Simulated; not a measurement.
A set of 12 reactions (ligand exchange), with CCSD(T)/CBS values in kJ/mol:

```
                                                                                     reaction      ΔE
                                                 `OBO` + `[NH2][GaH2]` → `OB[NH][GaH2]` + H₂O    34.7
                                          `C=N[SiH2]F` + `O[SiH3]` → `C=N[SiH2]O[SiH3]` + H–F    21.3
                                     `C[N](C)[Cd][N](C)C` + CH₃SH → `C[S][Cd][N](C)C` + `CNC`  -104.1
                                                      `CNB(C)[SiH3]` + NH₃ → `CNB(C)N` + SiH₄   -96.2
                              `[AlH2][CH2]Cl` + `OC[SiH](F)F` → `F[SiH](F)C[O][AlH2]` + `CCl`  -152.4
                          `[OH][Ge]([F])([Cl])[Cl]` + CH₃OH → `C[O][Ge]([OH])([F])[Cl]` + HCl    20.5
                         `[F][Hf]([Cl])([Cl])[Cl]` + CH₃OH → `C[O][Hf]([Cl])([Cl])[Cl]` + H–F    13.7
               `[SiH3][O][Sc]([Cl])[O][SiH3]` + CH₃OH → `C[O][Sc]([Cl])[O][SiH3]` + `O[SiH3]`    16.8
                                                        `CBN` + `OC=[Se]` → `CBOC=[Se]` + NH₃    11.3
`[OH][Al]([O][SiH3])[O][SiH3]` + `[OH][InH2]` → `[SiH3][O][InH2]` + `[OH][Al]([OH])[O][SiH3]`     0.2
                          `C[CH2][In]([NH2])[CH](C)C` + H₂S → `C[CH2][In]([NH2])[SH]` + `CCC`  -131.8
                                                 `CB([SeH])[SeH]` + H–F → `CB(F)[SeH]` + H₂Se   -54.4
```

Gas-phase electronic energies from the program, PBE0-D4/def2-TZVP geometries. CCSD(T)/CBS is the MP2 limit (def2-TZVPP, def2-QZVPP) plus CCSD(T) − MP2 in def2-TZVPP, frozen cores. This one scheme is used for every species. Functionals use def2-TZVPP. B3LYP here is the variant with VWN-RPA as its local correlation; programs differ in this. Elements past krypton have def2 core potentials. For Cd, Ga, Ge, Hf, In, Sc, Se outer-core shells are correlated without core-valence functions, which leaves a few kJ/mol of doubt a bond. Scalar relativity is left out up to krypton. One conformer a species, not always the lowest. Close contacts that the SMILES don't draw, and that count in the energies: Ga···O 2.21 Å in `OB[NH][GaH2]`.

Question: Give the mean, mean absolute and largest difference (level minus CCSD(T)/CBS, kJ/mol) for: r2SCAN-D4, PBE0-D4, B3LYP-D4, ωB97M-V, B2PLYP, PBE, PBE0, B3LYP, MP2/def2-TZVPP, SCS-MP2/def2-TZVPP, CCSD(T)/def2-TZVPP, HF/def2-QZVPP, MP2/CBS(def2), CCSD/CBS(def2). (An estimate is asked.)

Answer: The calculation gave: 
| level | mean | mean absolute | largest |
| --- | --- | --- | --- |
| r2SCAN-D4 | 0.9 | 6.0 | -14.0 |
| PBE0-D4 | 2.1 | 5.2 | 9.8 |
| B3LYP-D4 | 0.0 | 5.6 | -16.0 |
| ωB97M-V | 0.1 | 5.4 | -17.6 |
| B2PLYP | -0.4 | 6.9 | -17.2 |
| PBE | 5.4 | 9.7 | 16.0 |
| PBE0 | 2.5 | 7.9 | 13.5 |
| B3LYP | 0.7 | 10.4 | -27.7 |
| MP2/def2-TZVPP | -0.9 | 3.8 | 9.1 |
| SCS-MP2/def2-TZVPP | -1.2 | 3.5 | 8.9 |
| CCSD(T)/def2-TZVPP | -0.4 | 2.4 | 8.9 |
| HF/def2-QZVPP | -6.5 | 14.8 | -40.5 |
| MP2/CBS(def2) | -0.5 | 3.0 | 12.0 |
| CCSD/CBS(def2) | -0.7 | 2.0 | -5.2 |

The largest T1 diagnostic in the set is 0.017, for `[OH][InH2]` (customary mark 0.02).

CCSD(T)/CBS is a level of theory with its own doubt, and the functionals carry their triple-zeta basis error, so these figures describe this set and don't rank the functionals.

Wall-clock times of runs on species here (2 to 21 atoms): PBE0-D4/def2-TZVPP single point (42 runs), 0.15 to 26 s each on 2 to 8 threads, plus one NVIDIA H100 GPU for 6 of the runs; r2SCAN-D4/def2-TZVPP single point (42 runs), 0.45 to 59 s each on 2 to 8 threads, plus one NVIDIA H100 GPU for 6 of the runs; wB97M-V/def2-TZVPP single point (42 runs), 0.55 to 46 s each on 2 to 8 threads, plus one NVIDIA H100 GPU for 6 of the runs; CCSD(T)/def2-QZVPP single point (14 runs), 0.75 to 87 s each on 2 to 4 threads, plus one NVIDIA H100 GPU for 3 of the runs; PBE0-D4/def2-TZVP relaxation (42 runs), 0.6 s to 3.2 min each on 2 to 8 threads, plus one NVIDIA H100 GPU for 10 of the runs; PBE0-D4/def2-TZVP vibrational analysis (30 runs), 0.8 s to 4.3 min each on 2 to 8 threads, plus one NVIDIA H100 GPU for 3 of the runs. They ran on various AMD EPYC, Arm Neoverse and Intel Xeon processors (where recorded). Some hosts and some GPUs were shared, so the times are rough. The program was a development build.
